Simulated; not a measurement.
Someone proposes this structure and relaxes it. [H7OSi2]+ (intended: SMILES [SiH3][OH+][SiH3]), all coordinates scaled by 1.25.

```xyz
10

Si     1.9658    -0.3921     0.5560
O      0.0632    -0.2028    -0.6399
Si    -2.0014     0.5763    -0.1409
H      3.1442    -0.5326    -0.8231
H      1.9163     1.1826     1.4556
H      1.6558    -1.9015     1.5183
H      0.1078    -0.7914    -1.6915
H     -2.7170    -0.8214     0.7753
H     -2.5794     0.8410    -1.8417
H     -1.5554     2.0418     0.8319
```
Charge +1, spin multiplicity 1.

Where does a relaxation with B3LYP (VWN5)/def2-TZVP, restricted take it?

After 9 energy evaluations the energy has fallen by 161.3 kcal/mol and the intended bonds are there. Against the start: Newly counted as bonds: Si1–O2 (2.26 → 1.80 Å), Si1–H4 (1.82 → 1.47 Å), Si1–H5 (1.81 → 1.47 Å), Si1–H6 (1.82 → 1.47 Å), O2–Si3 (2.26 → 1.80 Å), O2–H7 (1.21 → 0.97 Å), Si3–H8 (1.82 → 1.47 Å), Si3–H9 (1.82 → 1.47 Å) and likewise Si3–H10. The end point (Cs): first-order saddle, 61i cm⁻¹. The lowest imaginary mode moves mainly H5, H10, H8, H6, H4. The symmetry of the start probably held the run here.
Displaced along the imaginary mode, the structure relaxes by a further 0.24 kcal/mol and now the bonds are those of the previous point (now against before: another conformation, H–Si–O–Si torsions 2/58/62/117/122/178° against 37/38/82/83/157/158°). The end point (C1): minimum.

Final geometry:
```xyz
10

Si     1.5223    -0.3983     0.4582
O      0.0309    -0.2700    -0.5406
Si    -1.5331     0.5453    -0.1590
H      2.5629     0.2022    -0.3840
H      1.1131     0.3964     1.6224
H      1.6704    -1.8380     0.6993
H      0.0613    -0.6981    -1.4115
H     -1.9664    -0.1130     1.0781
H     -2.3144     0.2216    -1.3584
H     -1.1608     1.9559    -0.0062
```

Bonds are judged by distance (1.2 times the sum of covalent radii, 1.32 for bridging hydrogen, 1.5 where pieces are held stiffly; atoms across a flat four-ring of two O, N, S or halogen bridges, and doubly bridged s-block atoms, are not joined).
